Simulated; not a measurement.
Pa3+, configuration [Rn] 5f1 6f1 (not the ground configuration). Calculated with a radial shooting solver on a logarithmic mesh with Libxc functionals: Dirac Kohn-Sham, Wu-Cohen GGA, spin-unpolarised, spherical densities, point nucleus; open shells fill j = l - 1/2 first.

Normalised radial functions P(r) = r R(r) (large component), r in bohr:

r           6p1/2
0.001724   0.0173
0.002023   0.0202
0.002374   0.0237
0.002808   0.0282
0.003295   0.0333
0.003867   0.0393
0.004538   0.0466
0.005369   0.0556
0.0063     0.0657
0.007393   0.0775
0.008676   0.0909
0.01026    0.1066
0.01204    0.1228
0.01413    0.1394
0.01659    0.1551
0.01962    0.1687
0.02302    0.1761
0.02702    0.1749
0.03171    0.1613
0.03751    0.1299
0.04402    0.0813
0.05165    0.0149
0.06062   -0.0643
0.0717    -0.1496
0.08415   -0.2152
0.09875   -0.2447
0.1159    -0.2192
0.1371    -0.1239
0.1609     0.0209
0.1888     0.1830
0.2215     0.3085
0.2621     0.3398
0.3075     0.2402
0.3609     0.0280
0.4235    -0.2321
0.501     -0.4502
0.5879    -0.5092
0.6899    -0.3763
0.8096    -0.0752
0.9577     0.3261
1.124      0.6717
1.319      0.8882
1.548      0.9361
1.831      0.8242
2.149      0.6246
2.521      0.4058
2.959      0.2240
3.5        0.0994
4.107      0.0379
4.82       0.0117
5.656      0.0028
6.691      0.0004
7.852      0.0001
9.215      0.0000
10.81      0.0000
12.79      0.0000
15.01      0.0000

6p1/2: eigenvalue -57.139 eV, 4 radial nodes at r = 0.0533, 0.158, 0.367, 0.837 bohr, <r> = 1.64 bohr, 90 % of the charge inside 2.33 bohr.

The calculation behind this needed 0.28 s of wall time on one thread (processor not recorded).
